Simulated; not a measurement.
Numerical settings for neutral fermium, [Rn] 5f12 7s2. Calculated with a radial shooting solver on a logarithmic mesh with Libxc functionals: Dirac Kohn-Sham, LDA (Slater exchange, Perdew-Wang correlation), spin-unpolarised, spherical densities, finite nucleus; open shells are shared between the two j in proportion to 2j + 1; Fermi nuclear charge, rms radius 5.89 fm (estimated from 0.836 A^(1/3) + 0.57 fm). The defaults (mesh step 0.008 in ln r, mesh end at 40 bohr or more with all orbitals vanishing there, Anderson mixing 0.5 over 9 steps, residual threshold near 1e-9 with the energy settled to 1e-9 hartree or 1e-11 of itself, here a cap of 87 iterations) give E = -34864.289 hartree and 5f7/2 at -4.177 eV in 16 iterations. Run on one thread of a shared host, so times are rough (Arm Neoverse V1): 0.22 s of CPU time, 0.22 s wall, 16 iterations on 2440 mesh points. Changes against that run (0 stands for a change within the tolerance of the run):

setting                     iterations         converged  E (mhartree)  e(5f7/2) (meV)  CPU (s)
mesh step in ln r 0.003             16               yes             0               0     0.57
mesh step in ln r 0.12               4                no      diverged               -     0.01
mesh step in ln r 0.012             16               yes             0               0     0.15
mesh end (bohr) 20                  16               yes             0        +0.00533     0.22
mesh end (bohr) 2                   13  level above zero     +2.41e+04       +6.89e+04     0.14
residual threshold 0.001             9               yes             0           +2.58     0.16
residual threshold 1e-16            87                no             0               0     0.56
mixing 1.5                          22               yes             0               0     0.32
linear mixing, mixing 0.05          87                no        +0.119           -23.2     0.98
linear mixing, mixing 1             87                no     +7.23e+05        -1.9e+06        5
mixing history 2                    23               yes             0               0     0.28
iteration cap 2                      2                no     +1.73e+03        -9.4e+03     0.05

Settled on a wrong energy, with an occupied level pushed above zero by the early mesh end: mesh end (bohr) 2 (+24.1 hartree). Apart from these: no run marked as converged misses the energy by more than 1 mhartree. A mesh that ends early acts as a hard wall.
